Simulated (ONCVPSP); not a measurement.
Logarithmic derivatives: Cs, ONCV

caesium (Cs), optimised norm-conserving Vanderbilt (ONCV), made with ONCVPSP 4.0.1 (PBEsol, scalar-relativistic). Core [Kr] 4d10, reference 5s2 5p6 6s1. Waves: 5s+6s: rc 3.35 bohr, ncon 4, nbas 7, qcut 3.6 1/bohr, 3 projectors, debl 2.6 Ha; 5p: rc 3.10 bohr, ncon 4, nbas 8, qcut 5.5 1/bohr, 2 projectors, debl 1.5 Ha; d scattering state at 0.28 Ha: rc 3.65 bohr, ncon 4, nbas 9, qcut 2.3 1/bohr, 2 projectors, debl 1.4 Ha. Local part: polynomial inside 2.55 bohr (lpopt 5, dvloc0 3 Ha). Core correction: Teter function, fcfact 5.5, rcfact 1.05.

In the d channel the program set the typed energies aside and used 0.050, 1.450 Ha.

The phase is arctan(r·R′/R) of the radial function R(r), unwrapped; energies in Ha, scanned from -2 to 5 Ha. A pole is an energy at which the radial function vanishes at the test radius. The pseudo phase is shifted by a multiple of π to meet the all-electron one at the reference energy, and phase errors are pseudo minus all-electron; the curves can meet again beyond the range given. Levels narrower than the energy grid can be missing from the lists of poles.

| channel | radius (bohr) | reference energy (Ha) | poles, all-electron | poles, pseudo | unbroken range about the reference energy with phases within 0.05 rad | phase error 1 Ha above the reference energy (rad) |
| --- | --- | --- | --- | --- | --- | --- |
| s | 3.40 | -0.08 | -0.94, 1.19, 4.33 | -0.94, 1.19, 4.22 | below 4.9 | -0.000 |
| p | 3.14 | -0.50 | -0.33, 2.17 | -0.33, 2.17 | below 3.4 | -0.001 |
| d | 3.70 | 0.05 | 0.32, 2.07, 4.81 | 0.32, 2.09 | below 2.8 | +0.011 |

Phases in the d channel:

```
E (Ha)  all-electron  pseudo
 -1.98         1.412   1.412
 -1.62         1.392   1.392
 -1.26         1.362   1.362
 -0.90         1.310   1.310
 -0.54         1.194   1.194
 -0.18         0.540   0.542
  0.18        -1.423  -1.422
  0.54        -1.749  -1.746
  0.90        -2.639  -2.618
  1.26        -4.401  -4.401
  1.62        -4.611  -4.610
  1.98        -4.696  -4.694
  2.34        -4.762  -4.755
  2.70        -4.854  -4.827
  3.06        -5.185  -4.979
  3.42        -7.396  -6.096
  3.78        -7.705  -7.549
  4.14        -7.784  -7.718
  4.50        -7.826  -7.782
  4.86        -7.858  -7.821
```

The ONCVPSP run behind this needed 6.3 s (wall time) on one thread (processor not recorded).
